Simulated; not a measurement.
Q: Predict a relaxed structure of (Me2In-mu-OH)3 (C6H21In3O3), charge 0, singlet, at PBE0-D4/def2-SVP.

A: 
Cartesian coordinates in Å:
```
In -1.028 0.842 1.846
C -2.463 2.440 2.109
C 0.026 -0.579 3.067
O 0.497 1.787 0.620
In 1.948 0.917 -0.741
C 2.346 2.542 -2.113
C 3.063 -0.474 0.462
O 0.535 -0.297 -1.860
In -0.974 -1.694 -1.163
C -2.394 -1.716 -2.795
C 0.107 -3.112 0.038
O -1.912 -0.342 0.256
H -2.708 2.902 1.139
H -3.393 2.061 2.557
H -2.060 3.221 2.772
H 0.920 -0.113 3.509
H -0.617 -0.946 3.881
H 0.337 -1.437 2.454
H 0.213 2.658 0.322
H 1.403 2.971 -2.486
H 2.932 2.190 -2.976
H 2.919 3.342 -1.618
H 2.479 -0.745 1.353
H 4.015 -0.033 0.789
H 3.279 -1.385 -0.114
H 0.259 0.148 -2.669
H -2.641 -0.688 -3.106
H -1.982 -2.251 -3.665
H -3.324 -2.221 -2.495
H 0.338 -4.019 -0.540
H -0.490 -3.398 0.916
H 1.052 -2.665 0.379
H -2.681 0.093 -0.128
```
 This is one stationary point.

In the def2 sets In takes a core potential; there is no spin–orbit coupling.

Cost: the PBE0-D4/def2-SVP relaxation behind this (33 atoms in its input) took 2.8 min (wall time) on 4 threads of Arm Neoverse V2. Launch command: `dft run in.yaml --threads 4 --pin off --events-out ev --progress --plain --max-ram 6963MiB`. The host was shared with other jobs. The program was a development build.
